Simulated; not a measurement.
Initial-state core-level shifts of the fermium ion Fm3+ when its valence configuration changes from [Rn] 5f11. All-electron calculation, scalar-relativistic Kohn-Sham, SCAN, spin-unpolarised, spherical densities, finite nucleus; meta-GGA in the generalised Kohn-Sham scheme; Fermi nuclear charge, rms radius 5.89 fm (estimated from 0.836 A^(1/3) + 0.57 fm). Program: a radial shooting solver on a logarithmic mesh with Libxc functionals. Shifts are changes of the shell-averaged eigenvalues in eV (positive: less bound); the change of the density at the nucleus, which sets a Mossbauer isomer shift, is in e/bohr^3, on a base of 1.367e+07.

5f10 6d1: 3d -6.607; 4s -6.550; 5s -6.364; 5p -6.189; density at nucleus +207
5f10.5 6d0.5: 3d -3.258; 4s -3.232; 5s -3.148; 5p -3.064; density at nucleus +101
5f10.5 7s0.5: 3d -4.323; 4s -4.286; 5s -4.175; 5p -4.087; density at nucleus +400
5f10 7p1: 3d -10.440; 4s -10.363; 5s -10.137; 5p -9.950; density at nucleus +218
5f9 7p2: 3d -21.377; 4s -21.178; 5s -20.621; 5p -20.205; density at nucleus +467
5f9 6d2: 3d -13.574; 4s -13.431; 5s -12.986; 5p -12.610; density at nucleus +437
5f8 7s1 7p2: 3d -31.301; 4s -30.928; 5s -29.900; 5p -29.212; density at nucleus +1473

Time and hardware: 8 timed runs behind this needed 0.24 to 0.28 s of wall time each (median 0.25 s), on one thread (processor not recorded).
